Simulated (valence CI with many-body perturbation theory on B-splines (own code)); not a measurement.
**Ladder of approximations for Rg78+**

Computed by configuration interaction combined with many-body perturbation theory (CI+MBPT): five valence electrons over a frozen Dirac-Fock core [Ar] 3d10, a basis of 9 s, 9 p, 8 d, 6 f, 3 g, 1 h functions for each j, with the one-electron correlation potential Σ1 (screened to all orders), the two-electron term Σ2, the three-electron term Σ3, Breit, model QED; selected single and double excitations, second order for the rest (own B-spline code, finite nucleus).

No measured spectrum was set against this ion. As an estimate, large intervals hold to a few tenths of a per cent, small ones and those within an open d or f shell to about a per cent. Among the levels kept, up to 610 cm⁻¹ of a level comes from second order outside the variational space, and about a tenth of that is noise between levels of different J, which matters for small intervals. The start configuration was taken from a lighter ion of the sequence.

Each rung adds one term. CI alone is the Dirac-Coulomb CI over the frozen core; QED comes last and gives the full result, which names the levels. Energies are above (4s^2 4p1/2^2 4p3/2) J=3/2 on the same rung, in eV.

Levels are named by their leading jj configuration (3d3/2^4 stands for four electrons in 3d with j = 3/2), which in mixed levels can hold well under half, so a name can repeat and another be missing. Letters in brackets count levels of one name in rising energy.

```csv
Level,CI alone
(4s^2 4p1/2^2 4d3/2) J=3/2,297.7
(4s^2 4p1/2^2 4d5/2) J=5/2,476.7
(4s^2 4p1/2^2 4f5/2) J=5/2,792.4
(4s^2 4p1/2^2 4f7/2) J=7/2,850.5
(4s^2 4p1/2 4p3/2^2) J=3/2,896.6
(4s^2 4p1/2 4p3/2^2) J=5/2,905.8
(4s^2 4p1/2 4p3/2^2) J=1/2,917.8
(4s 4p1/2^2 4p3/2^2) J=5/2,1107.5
(4s 4p1/2^2 4p3/2^2) J=1/2,1134.8
(4s 4p1/2^2 4p3/2^2) J=3/2,1136.8
(4s^2 4p1/2 4p3/2 4d3/2) J=5/2 [a],1191.9
(4s^2 4p1/2 4p3/2 4d3/2) J=3/2 [a],1193.9
(4s^2 4p1/2 4p3/2 4d3/2) J=1/2 [a],1193.7
(4s^2 4p1/2 4p3/2 4d3/2) J=7/2,1202.0
(4s^2 4p1/2 4p3/2 4d3/2) J=5/2 [b],1229.5
(4s^2 4p1/2 4p3/2 4d3/2) J=3/2 [b],1234.2
```

Problem. What do these energies become with core correlation, Breit and QED?

Solution. (4s^2 4p1/2^2 4d3/2) J=3/2 294.8 (-2.92); (4s^2 4p1/2^2 4d5/2) J=5/2 471.2 (-5.45); (4s^2 4p1/2^2 4f5/2) J=5/2 785.0 (-7.35); (4s^2 4p1/2^2 4f7/2) J=7/2 841.9 (-8.58); (4s^2 4p1/2 4p3/2^2) J=3/2 888.7 (-7.93); (4s^2 4p1/2 4p3/2^2) J=5/2 897.5 (-8.33); (4s^2 4p1/2 4p3/2^2) J=1/2 909.7 (-8.08); (4s 4p1/2^2 4p3/2^2) J=5/2 1099.1 (-8.46); (4s 4p1/2^2 4p3/2^2) J=1/2 1126.1 (-8.69); (4s 4p1/2^2 4p3/2^2) J=3/2 1127.6 (-9.25); (4s^2 4p1/2 4p3/2 4d3/2) J=5/2 [a] 1180.8 (-11.14); (4s^2 4p1/2 4p3/2 4d3/2) J=3/2 [a] 1182.8 (-11.09); (4s^2 4p1/2 4p3/2 4d3/2) J=1/2 [a] 1182.8 (-10.80); (4s^2 4p1/2 4p3/2 4d3/2) J=7/2 1190.4 (-11.53); (4s^2 4p1/2 4p3/2 4d3/2) J=5/2 [b] 1217.1 (-12.40); (4s^2 4p1/2 4p3/2 4d3/2) J=3/2 [b] 1221.6 (-12.63).

Problem. How does the ionisation energy move along the ladder, and which term matters most?

Solution. CI alone 6443.0, + Σ1 6444.8, + Σ2 6445.7, + Σ3 6445.2, + Breit 6438.5, + QED 6436.9 eV. The largest step is Breit, -6.7 eV.

The run behind this took 4.2 min on one thread of Arm Neoverse V1. The host was shared with other jobs, which can slow a run.
